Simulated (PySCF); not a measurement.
CuF, charge +2, triplet, geometry from GFN2-xTB of the parent state (such geometries of metal compounds can be far from the true shape) (the multiplicity is a formal guess).

Here is a job for PySCF.
```python
from pyscf import gto, scf, dft

mol = gto.M(
    atom='''
Cu   -0.00000000   -0.00000000   -0.40706850
F     0.00000000    0.00000000    1.31166518
''',
    basis='6-31g',
    charge=2,
    spin=2,
    verbose=4,
)

mf = dft.ROKS(mol)
mf.xc = 'b3lyp'
mf.kernel()
```

Question: What does this run give for the nuclear repulsion energy, <S^2>, total energy, number of basis functions, Mulliken (on the basis functions themselves) charges in atom order?

Answer: 
The nuclear repulsion energy is 80.3587 Eh, the <S^2> is 2.000 and the total energy is -1738.9695 Eh. The number of basis functions is 36 and the Mulliken (on the basis functions themselves) charges in atom order is Cu1 1.78, F2 0.22.

These values belong to the state on which the SCF converged, which isn't shown to be the lowest.
